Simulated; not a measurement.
Neutral hydrogen, configuration 1s0.75 2s0.25 (fractional occupations, a model configuration).

All-electron calculation, scalar-relativistic Kohn-Sham, PBE, spin-unpolarised, spherical densities, finite nucleus; Gaussian nuclear charge, rms radius 0.8783 fm; without spin polarisation the odd electron is poorly described. Program: a radial shooting solver on a logarithmic mesh with Libxc functionals.

Energy parts (eV):
total: -10.733
kinetic: 10.505
electron-nucleus: -21.443
Hartree: 5.535
exchange-correlation: -5.329

Orbitals (lengths in bohr, moments of r in powers of bohr; r(90%) holds 90 % of the orbital's charge):
orbital,occ.,eigenvalue (eV),r(90%),<r^2>,<1/r>
1s,0.75,-8.5998,2.74,3.153,0.9998
2s,0.25,-0.8343,13.5,91.13,0.1527

The highest occupied level is 2s at -0.834 eV. The electron density at the nucleus is 0.2512 e/bohr^3 (large components only). Summed over all electrons, <r^2> = 25.15 bohr^2, which gives a Langevin (diamagnetic) susceptibility term of -19.9 x 10^-6 cm^3/mol. The density falls to 0.001 e/bohr^3 at r = 2.76 bohr.

Empty levels of this run are not shown, since the potential may be unsettled where no density lies.

Time and hardware: the run behind this took 0.11 s of wall time on one thread (processor not recorded).
